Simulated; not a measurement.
Total energies of RhCl diphenylporphyrin (C₃₂H₂₀ClN₄Rh) from the program at PBE0-D4/def2-TZVP, gas phase (1 Eh = 27.2114 eV = 2625.5 kJ/mol). The reference geometry is relaxed at PBE-D4/def2-SVP.

```
                 state                    geometry  energy (Eh)
      charge 0 singlet                   reference  -2020.11084
      charge 1 doublet                   reference  -2019.85762
     charge -1 doublet                   reference  -2020.18167
      charge 0 triplet  relaxed at PBE-D4/def2-SVP  -2020.07647
 free C atom (triplet)                           –    -37.80537
 free N atom (quartet)                           –    -54.54382
 free H atom (doublet)                           –     -0.50104
free Rh atom (quartet)                           –   -110.47904
free Cl atom (doublet)                           –   -459.99739
```

In the def2 sets Rh takes a core potential; there is no spin–orbit coupling. Single mean-field runs in def2-TZVP are fitted with def2-universal-jkfit.

Task: Work out the vertical ionisation energy to the doublet.

Result: E(charge 1 doublet) − E(charge 0 singlet) = -2019.85762 − (-2020.11084) = 0.25322 Eh = 6.89 eV. For comparison, −ε of the highest occupied level is 5.82 eV at this level, 1.07 eV less.

Task: Work out the vertical electron affinity, to the doublet.

Result: E(charge 0 singlet) − E(charge -1 doublet) = -2020.11084 − (-2020.18167) = 0.07083 Eh = 1.93 eV. The basis lacks diffuse functions, which makes affinities too small.

Task: Give the fundamental gap IE − EA, the Mulliken electronegativity (IE + EA)/2 and the hardness (IE − EA)/2.

Result: From the values in Eh: IE − EA = 0.25322 − 0.07083 = 0.18239 Eh = 4.96 eV; (IE + EA)/2 = 4.41 eV; (IE − EA)/2 = 2.48 eV. The HOMO–LUMO gap of the same run is 3.00 eV, 1.96 eV smaller than the fundamental gap.

Task: Which of the charge 0 states is lowest, and how far above it are the others?

Result: The singlet. triplet: -2020.07647 − (-2020.11084) = 0.03437 Eh = 90.2 kJ/mol. A quintet, which d6 allows, wasn't run and may lie lower.

Task: What is the binding energy per atom against free atoms?

Result: Atoms: 32 × (-37.80537) + 4 × (-54.54382) + 20 × (-0.50104) + 1 × (-110.47904) + 1 × (-459.99739) = -2008.44435 Eh. Binding: -2008.44435 − (-2020.11084) = 11.66649 Eh = 317.46 eV, or 5.47 eV for each of 58 atoms (no zero-point energy, no counterpoise term).

The restricted singlet is unstable towards broken spin symmetry in Hartree–Fock (as tested in another run); at PBE0-D4/def2-TZVP this wasn't settled.

Run times: 4 timed runs behind this (PBE0-D4/def2-TZVP single point; inputs of 58 atoms) took 7.5 to 90 s of wall time each, on one NVIDIA H100 GPU, with 4 threads of AMD EPYC 7R13. Launch command: `dft run in.yaml --threads 4 --pin off --events-out ev --progress --plain --max-ram 46080MiB --backend cuda --devices 0, --max-vram 37GiB`. The hosts and some GPUs were shared, and the program was a development build.
